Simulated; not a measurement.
Input:
A basis named .json is the Basis Set Exchange file of that set.

Input:
```yaml
crystal:
  periodic: [false, false, false]
  atoms:
    - {symbol: Rh, position_ang: [0.35507883, -0.22253564, 0.37414544]}
    - {symbol: B, position_ang: [-0.82695769, 0.17328884, 1.58442982]}
    - {symbol: B, position_ang: [-0.53665604, 0.43992643, -1.30290341]}
    - {symbol: O, position_ang: [-1.14505985, 0.86850343, -2.28052212]}
basis:
  gaussian:
    orbitals: def2-TZVPPD.json
magnetization: {spin_polarized: true, initial_magnetization: 1}
correlation: {method: ccsd_t, electrons: outside_noble_gas}
```

Q: What final total energy does it print?

A: -234.75613 Eh (CCSD(T)/def2-TZVPPD). The basis has 170 functions.

This state (charge 0, doublet) is run at the relaxed geometry of the species with charge -1 and multiplicity 1.

The determinant is spin-contaminated: <S^2> is 1.03 against 0.75 for a pure state.
